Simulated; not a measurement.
Calculated with an electronic-structure code (gas phase, PBE0-D4/def2-TZVP geometries, no zero-point term in ΔE). CCSD(T)/CBS adds triple-zeta CCSD(T) − MP2 to the extrapolated MP2 energy (def2 sets, frozen cores). Functionals use def2-TZVPP. B3LYP here is the variant with VWN-RPA as its local correlation; programs differ in this. Elements past krypton have def2 core potentials. For In, Se outer-core shells are correlated without core-valence functions, which leaves a few kJ/mol of doubt a bond. Scalar relativity is left out up to krypton. One conformer a species, not always the lowest.

Consider the formal exchange of groups at the Se–C bond: `C[Se]CC=S` + `[Cl][InH2]` → `C[Se][InH][Cl]` + `CC=S`.

```csv
level,ΔE (kJ/mol),difference from CCSD(T)/CBS
PBE-D4,-132.7,12.4
r2SCAN-D4,-139.2,5.9
PBE0-D4,-138.9,6.2
B3LYP-D4,-139.0,6.1
ωB97X-V,-139.1,6.0
ωB97M-V,-139.2,5.9
B2PLYP,-143.5,1.6
PBE,-136.6,8.5
r2SCAN,-140.4,4.7
PBE0,-142.1,3.0
B3LYP,-145.1,0.0
HF/def2-TZVPP,-158.7,-13.6
MP2/def2-TZVPP,-137.9,7.2
SCS-MP2/def2-TZVPP,-138.5,6.6
CCSD/def2-TZVPP,-141.2,3.9
CCSD(T)/def2-TZVPP,-137.9,7.2
HF/def2-QZVPP,-158.4,-13.3
MP2/def2-QZVPP,-141.9,3.2
SCS-MP2/def2-QZVPP,-142.2,2.9
HF/CBS(def2),-158.4,-13.3
MP2/CBS(def2),-145.1,0.0
CCSD/CBS(def2),-148.4,-3.3
CCSD(T)/CBS,-145.1,0
```

Largest T1 diagnostic among the species: 0.016.

From PBE to PBE0 (25 % exact exchange), in def2-TZVPP and without D4, ΔE moves by −5.5 kJ/mol. The D4 term adds +6.1 kJ/mol with B3LYP and +3.2 kJ/mol with PBE0; it sums over pairs of atoms, weighted by their polarisabilities, and B3LYP, whose exchange is more repulsive, gets the larger term. In def2-TZVPP, CCSD(T) changes the Hartree–Fock value by +20.9 kJ/mol (the triples alone add +3.3 kJ/mol) and MP2 changes it by +20.9 kJ/mol.

CCSD(T)/CBS has its own doubt, a few kJ/mol and more with outer-core shells, so smaller differences from it don't rank the levels.

Wall times of runs on species here (4 to 11 atoms): PBE-D4/def2-TZVPP single point (4 runs), 0.7 to 3.5 s each; B97M-V/def2-TZVPP single point (3 runs), 2.2 to 12 s each; r2SCAN-D4/def2-TZVPP single point (4 runs), 1.6 to 7 s each; wB97M-V/def2-TZVPP single point (4 runs), 3 to 18 s each; MP2/def2-QZVPP single point (3 runs), 7 to 45 s each; CCSD(T)/def2-TZVPP single point (4 runs), 2 s to 5.9 min each. They ran on 4 threads of Arm Neoverse V1 (where recorded). Some hosts were shared with other jobs. The program was a development build.
